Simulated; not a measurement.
The numbers below are computed, except where a source is named.
Question: Coherent X-ray form factor from a spherical all-electron density. Level of theory: scalar-relativistic Kohn-Sham, PBEsol, spin-polarised, spherical densities, finite nucleus; Fermi nuclear charge, rms radius of each element as measured or else 0.836 A^(1/3) + 0.57 fm (a radial shooting solver on a logarithmic mesh with Libxc functionals).

| sin(theta)/lambda (1/angstrom) | f0 (electrons) |
|---|---|
| 0.05 | 49.948 |
| 0.1 | 49.791 |
| 0.15 | 49.532 |
| 0.2 | 49.173 |
| 0.25 | 48.717 |
| 0.3 | 48.168 |
| 0.4 | 46.813 |
| 0.5 | 45.156 |
| 0.6 | 43.252 |
| 0.8 | 38.953 |
| 1 | 34.406 |
| 1.25 | 29.008 |
| 1.5 | 24.423 |
| 2 | 18.227 |

The species is in the configuration that NIST lists as its ground one. Which atom or ion scatters so?

Answer: The plutonium ion Pu44+, [Kr] 4d10 4f4. Extrapolating in s^2 from the first two rows gives f0(0) = 50.0, near the electron count 50; among species with that count, the fall with angle is slower the higher Z, and the table is that of Z = 94.

The run behind this needed 0.18 s on one thread (processor not recorded).
